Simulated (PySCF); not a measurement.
Compound: C5H12FOPSi.
InChI=1S/C5H12FOPSi/c1-8(7)2-4-9(6)5-3-8/h9H,2-5H2,1H3/t8-,9+

The closed-shell ground state was solved at several levels (PySCF, density fitting, gas phase, non-relativistic). One conformer (not necessarily the lowest) at the PBE0-D3(BJ)/def2-SVP geometry, without solvent, vibrations or thermal averaging.

```json
{"level": "PBE/pcSseg-1", "basis functions": "227", "total energy (Eh)": "-1002.9694", "HOMO (eV)": "-6.01", "LUMO (eV)": "-0.47", "gap (eV)": "5.54", "dipole (D)": "4.35"}
{"level": "wB97X-D/def2-SVPD", "basis functions": "290", "total energy (Eh)": "-1003.2150", "HOMO (eV)": "-9.39", "LUMO (eV)": "1.74", "gap (eV)": "11.13", "dipole (D)": "4.94"}
```

Q: Estimate the row for PBE0/pcSseg-1, a basis of 227 functions; the other rows only guide the guess.

A: Total energy -1003.0548 Eh, HOMO -7.45 eV, LUMO 0.36 eV, gap 7.81 eV, dipole 4.66 D.

Q: Over all these levels, which gives the widest orbital gap and which the narrowest?

A: wB97X-D/def2-SVPD (range-separated hybrid) has the widest, 11.13 eV, and PBE/pcSseg-1 (GGA) the narrowest, 5.54 eV. Functional and basis both differ between the two, so the spread mixes both effects.

Q: How far do the dipole and the HOMO energy spread over the levels?

A: The dipole runs from 4.35 to 4.94 D (mean 4.65 D) and the HOMO from -9.39 to -6.01 eV.

The pairwise dispersion term of wB97X-D wasn't added to the energies; at a given geometry it leaves orbitals and properties as they are.

Wall-clock times with 21 atoms in the input: PBE0/pcSseg-1 NMR shielding, 58 s; PBE/pcSseg-1 NMR shielding, 60 s; TDDFT wB97X-D/def2-SVPD, 8.1 min. They ran on one thread of Arm Neoverse V2. The times give a sense of scale, and aren't a controlled comparison. The hosts were shared with other jobs, which can slow a run.
